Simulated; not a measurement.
Total energies of C₅H₇F₃O₅Ti (`CC1=CC(C(F)(F)F)=[O+][Ti-]([OH])([OH])([OH])[O]1`).

Z-matrix (Å, degrees):
```
Ti
O 1 2.052
O 1 1.807 2 122.4
O 1 1.808 2 122.8 3 -166.3
C 1 3.055 2 17.7 3 -83.2
O 1 1.806 2 82.3 3 96.9
O 1 2.029 2 79.7 3 -83.3
H 1 2.440 2 120.7 3 23.2
H 1 2.439 2 121.0 3 170.4
C 5 1.532 1 142.3 2 0.1
C 5 1.374 1 98.0 2 -179.9
H 6 0.959 1 126.1 2 -0.1
C 7 1.254 1 138.0 2 0.1
F 10 1.333 5 110.2 1 -59.7
F 10 1.333 5 110.2 1 59.4
F 10 1.333 5 112.6 1 179.9
H 11 1.078 5 120.1 1 -180.0
C 13 1.492 7 117.0 1 180.0
H 18 1.088 13 112.4 7 -179.6
H 18 1.093 13 108.8 7 58.6
H 18 1.092 13 108.8 7 -57.7
```

Total charge 0; spin multiplicity 1. Correlated methods include outer-core shells of Ti, which these sets cover unevenly. Scalar relativity is left out up to krypton. The structure was optimised at the PBE0-D4/def2-TZVP level. It is one conformer, not always the lowest. Basis def2-TZVPP.

RPA on PBE orbitals: Hartree–Fock energy of these orbitals -1714.81800 Eh, correlation -4.81481 Eh (frozen core).

```tsv
functional	energy without D4 (Eh)	D4 term (kJ/mol)
LDA (SPW92)	-1712.17771	–
revPBE	-1720.11653	-184.1
BLYP	-1720.38436	-132.9
r2SCAN	-1720.07528	-17.6
B97M-V	-1720.07842	–
PBE0	-1719.37449	-53.5
B3LYP	-1720.50736	-98.2
r2SCANh	-1720.00280	-18.6
r2SCAN0	-1719.89985	-20.3
CAM-B3LYP	-1720.23824	-54.5
LC-ωPBE	-1719.78003	–
ωB97X-V	-1720.08096	–
ωB97M-V	-1720.18645	–
B2PLYP	-1719.77059	–
```

Question: Give the same for PBE, HSE06 (plane-wave form), BHLYP, PBE-QIDH. (Estimate.)

Answer: The calculation gave: 
```csv
functional,energy without D4 (Eh),D4 term (kJ/mol)
PBE,-1719.37593,-62.2
HSE06 (plane-wave form),-1719.32775,-50.0
BHLYP,-1720.02491,-73.9
PBE-QIDH,-1719.14080,–
```

B3LYP takes the VWN-RPA correlation (the form of Gaussian; ORCA's B3LYP/G). HSE06 is the plane-wave form, built on full-range PBE exchange. The double hybrids freeze the cores in their second-order part.

LC-ωPBE has ω = 0.4 bohr⁻¹.

Wall times of runs on this molecule (21 atoms): PBE0-D4/def2-TZVPP single point, 2.5 s; LC-wPBE/def2-TZVPP single point, 3.1 s; B97M-V/def2-TZVPP single point, 3.4 s; wB97X-V/def2-TZVPP single point, 3.4 s; wB97M-V/def2-TZVPP single point, 4.6 s; PBE0-D4/def2-TZVP relaxation, 28 s. They ran on one NVIDIA H100 GPU, with 11 threads of AMD EPYC 7R13. The hosts were shared, and the program was a development build.
